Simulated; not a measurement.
Isomers of C2H5BBrF, relaxed with PBE0-D4/def2-TZVP; electronic energies, one conformer each and not always the lowest. Functionals use def2-TZVPP; CBS adds triple-zeta CCSD(T) − MP2 to the MP2 limit of def2-TZVPP and def2-QZVPP.

Outer-core shells of Br are correlated without core-valence functions. Scalar relativity is left out up to krypton. Spin–orbit coupling is left out.

Order them by energy at frozen-core CCSD(T)/CBS, lowest first. (Best estimate.)
A. `CB(Br)CF`
B. `BCC(F)Br`
C. `CCB(F)Br`

C (0.0 kJ/mol), A (182.9 kJ/mol), B (361.3 kJ/mol).

How do B3LYP, r2SCAN-D4, B2PLYP, PBE-D4 place them (kJ/mol, against `CCB(F)Br`)? (Best estimate.)

The program gave:
| isomer | B3LYP | r2SCAN-D4 | B2PLYP | PBE-D4 |
| --- | --- | --- | --- | --- |
| `BCC(F)Br` | 354.0 | 360.9 | 359.7 | 351.7 |
| `CB(Br)CF` | 177.1 | 179.2 | 182.0 | 172.7 |

B3LYP here is the variant with VWN-RPA as its local correlation; programs differ in this.

Wall-clock times of runs on species here (10 atoms): PBE-D4/def2-TZVPP single point (3 runs), 2 to 4.2 s each; CCSD(T)/def2-TZVPP single point (3 runs), 2.7 to 6.3 min each. They ran on 4 threads of Arm Neoverse N1 or Arm Neoverse V2. The hosts were shared, so the times are rough. The program was a development build.
